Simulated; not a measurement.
## Telling isomers of C2H9GeO+ apart by their spectra

These gas-phase data were calculated for one isomer of C2H9GeO+ at B3LYP/6-31G* (harmonic, unscaled wavenumbers; equilibrium rotational constants with average atomic masses):

| Property | Result |
| --- | --- |
| rotational constants | 6.049, 2.996, 2.27 GHz |
| all wavenumbers above 1500 cm⁻¹ | 3756, 3662, 3142, 3139, 3102, 3067, 3051, 2191, 2158, 1683, 1530, 1526 |

Candidates:

(1) `C[CH2][GeH2][OH2+]`, a singlet
(2) `[CH3][GeH]([CH3])[OH2+]`, a singlet

Task: Which structure fits?

Result: Candidate (1). 2 modes lie between 1900 and 2250 cm⁻¹, one for each Ge–H bond, while (2) has 1.

The same quantities for all candidates:

```
     rotational constants (GHz)                                             wavenumbers above 1500 cm⁻¹  E above the lowest, B3LYP/6-31G* (kcal/mol)
(1)          6.049, 2.996, 2.27  3756, 3662, 3142, 3139, 3102, 3067, 3051, 2191, 2158, 1683, 1530, 1526                                         13.2
(2)         4.576, 4.365, 2.773              3767, 3670, 3177, 3173, 3150, 3145, 3068, 3065, 2166, 1680                                          0.0
```

Harmonic stretches to hydrogen usually lie a few per cent above observed fundamentals. Each candidate is one conformer. Programs: an electronic-structure code.

Cost: 4 timed runs behind this (inputs of 13 atoms) took 19 s to 1.7 min of wall time each, on 2 threads of Intel Xeon 6975P-C (Granite Rapids). Launch command: `dft run input.yaml --threads 2 --pin off --max-ram 4350MiB --events-out events.jsonl --progress --plain --runs-dir runs`. The hosts were shared, so the times are rough. The program was a development build.
